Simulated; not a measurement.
Reactions of C5H12S, SMILES `CC(C)C(C)S`.

Gas-phase electronic energies from the program, PBE0-D4/def2-TZVP geometries. CCSD(T)/CBS is the MP2 limit (def2-TZVPP, def2-QZVPP) plus CCSD(T) − MP2 in def2-TZVPP, frozen cores. This one scheme is used for every species. DFT in def2-TZVPP. B3LYP here is the variant with VWN-RPA as its local correlation; programs differ in this. def2 core potentials past Kr. For Sn outer-core shells are correlated without core-valence functions, which leaves a few kJ/mol of doubt a bond. Each species was taken in one conformer, which may not be the lowest.

| reaction | CCSD(T)/CBS(def2) (eV) |
| --- | --- |
| `CC(C)C(C)S` + `C=CCN[SiH3]` → `C=CCN([SiH3])C(C)C` + `CCS` | 0.33 |
| `CC(C)C(C)S` + `BO[SiH2]S` → `BO[SiH2]SC` + `CCC(C)S` | ? |
| `CC(C)C(C)S` + `C[O][Sn]([CH3])([F])[SH]` → `C[O][Sn]([CH3])([F])[S]C` + `CCC(C)S` | 0.19 |
| `CC(C)C(C)S` + `C[SiH2]SS` → `C[SiH2]SSC` + `CC(C)CS` | -0.03 |
| `CC(C)C(C)S` + `C=CCCC` → `C=CCC(C)C` + `CCC(C)S` | -0.02 |
| `CC(C)C(C)S` + `O[SiH](S)S` → `CS[SiH](O)S` + `CCC(C)S` | 0.12 |
| `CC(C)C(C)S` + `[OH][SnH3]` → `C[O][SnH3]` + `CC(C)CS` | 0.62 |
| `CC(C)C(C)S` + `N[SiH3]` → `CC(S)N[SiH3]` + propane | ? |
| `CC(C)C(C)S` + CH₄ → `CC(C)C` + `CCS` | ? |

Question: Fill in the missing values. (Estimate.)

Answer: the program gave: `CC(C)C(C)S` + `BO[SiH2]S` → `BO[SiH2]SC` + `CCC(C)S`: +0.14 eV; `CC(C)C(C)S` + `N[SiH3]` → `CC(S)N[SiH3]` + propane: +0.28 eV; `CC(C)C(C)S` + CH₄ → `CC(C)C` + `CCS`: +0.12 eV.

Largest T1 diagnostic: 0.014, for `[OH][SnH3]`.

Wall-clock times of runs on species here (5 to 23 atoms): PBE0-D4/def2-TZVPP single point (23 runs), 0.25 to 17 s each on 2 to 4 threads, plus one NVIDIA H100 GPU for 7 of the runs; PBE0-D4/def2-TZVP vibrational analysis (14 runs), 1.7 s to 4.3 min each on 2 to 4 threads, plus one NVIDIA H100 GPU for 2 of the runs. They ran on various AMD EPYC, Arm Neoverse and Intel Xeon processors (where recorded). Some hosts and some GPUs were shared with other jobs. The program was a development build.
